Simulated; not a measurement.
Results of a calculation; reference values are marked as such.
Correlation energies from several functionals, in hartree. Species: O4+ [He] 2s2; Rb+ [Kr]; Ne [Ne]; Rf3+ [Rn] 5f14 7s1. Level of theory: non-relativistic Kohn-Sham, exchange-only B88, spin-polarised, spherical densities, point nucleus (a radial shooting solver on a logarithmic mesh with Libxc functionals). Every spin shell is full or empty, so the densities are truly spherical. Functionals are evaluated on that one density, not self-consistently.

| functional | O4+ | Rb+ | Ne | Rf3+ |
|---|---|---|---|---|
| PW92 | -0.30769 | -3.3255 | -0.73962 | -11.072 |
| VWN5 | -0.30911 | -3.3404 | -0.74318 | -11.115 |
| PZ | -0.30713 | -3.3236 | -0.73699 | -11.086 |
| Wigner | -0.20649 | -1.9182 | -0.51457 | -5.4866 |
| Chachiyo | -0.30176 | -3.2780 | -0.72409 | -10.963 |
| PBE | -0.10076 | -1.7902 | -0.34597 | -6.6642 |
| PBEsol | -0.12474 | -2.0438 | -0.40747 | -7.4137 |
| PW91 | -0.11685 | -1.9419 | -0.37740 | -7.1299 |
| AM05 | -0.26997 | -3.0752 | -0.66456 | -10.495 |
| OP (B88) | -0.13397 | -1.7151 | -0.37680 | -5.5961 |
| TPSS | -0.10266 | -1.7937 | -0.34937 | -6.6591 |
| revTPSS | -0.10725 | -1.8200 | -0.36028 | -6.7032 |
| r2SCAN | -0.10313 | -1.7980 | -0.34594 | -6.7328 |
| B95 | -0.13213 | -2.1564 | -0.38706 | -8.3668 |
| Tao-Mo | -0.079197 | -1.7118 | -0.31020 | -6.5475 |

Cost: 4 timed runs behind this took 0.07 to 0.33 s of wall time each, on one thread (processor not recorded).
